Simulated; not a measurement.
Reactions of `C[SiH2]OCO`.

Calculated with an electronic-structure code (gas phase, PBE0-D4/def2-TZVP geometries, no zero-point term in ΔE). CCSD(T)/CBS adds triple-zeta CCSD(T) − MP2 to the extrapolated MP2 energy (def2 sets, frozen cores). This one scheme is used for every species. DFT in def2-TZVPP. For Mg, Se outer-core shells are correlated without core-valence functions, which leaves a few kJ/mol of doubt a bond. Scalar relativity is left out up to krypton. Each species was taken in one conformer, which may not be the lowest.

```tsv
reaction	r2SCAN-D4 (kJ/mol)	PBE0-D4 (kJ/mol)	MP2/CBS(def2) (kJ/mol)
`C[SiH2]OCO` + `O[BH][AlH][F]` → `C[SiH2][AlH][F]` + `OBOCO`	-84	-87	-72
`C[SiH2]OCO` + `[SiH3]S` → `OCO[SiH3]` + `CS[SiH3]`	72	69	69
`C[SiH2]OCO` + `C=C[Si](N)(O)F` → `N[SiH2]OCO` + `C=C[Si](C)(O)F`	4	4	2
`C[SiH2]OCO` + `OCC[SiH2]O` → `C[SiH2]C[SiH2]O` + `OCOCO`	96	92	106
`C[SiH2]OCO` + `[OH][Mg][O][SiH3]` → `C[O][Mg][O][SiH3]` + `OCO[SiH3]`	116	114	123
`C[SiH2]OCO` + `CCS` → `CCS[SiH2]C` + `OCO`	29	21	27
`C[SiH2]OCO` + `O=C[SeH]` → `C[SiH2][Se]C=O` + `OCO`	25	16	19
`C[SiH2]OCO` + `BOB[SiH3]` → `C[SiH2]OB[SiH3]` + `BOCO`	-34	-34	-30
`C[SiH2]OCO` + `CC(O)F` → `CC(F)OCO` + `C[SiH2]O`	-8	-6	-9
`C[SiH2]OCO` + `OBCO` → `C[SiH2]BO` + `OCOCO`	163	155	177
```

(1) Give the CCSD(T)/CBS values in the same order. (An estimate is asked.)

Largest T1 diagnostic: 0.015, for `O=C[SeH]`.

Results:

(1) The calculation gave: -75, 70, 3, 102, 116, 30, 23, -31, -9, 166 kJ/mol.

Wall-clock times of runs on species here (5 to 15 atoms): PBE0-D4/def2-TZVPP single point (28 runs), 1 to 10 s each on 2 to 4 threads, plus one NVIDIA H100 GPU for 4 of the runs; PBE0-D4/def2-TZVP vibrational analysis (17 runs), 28 s to 3.9 min each on 2 to 4 threads. They ran on various AMD EPYC, Arm Neoverse and Intel Xeon processors (where recorded). Some hosts and some GPUs were shared, and the program was a development build.
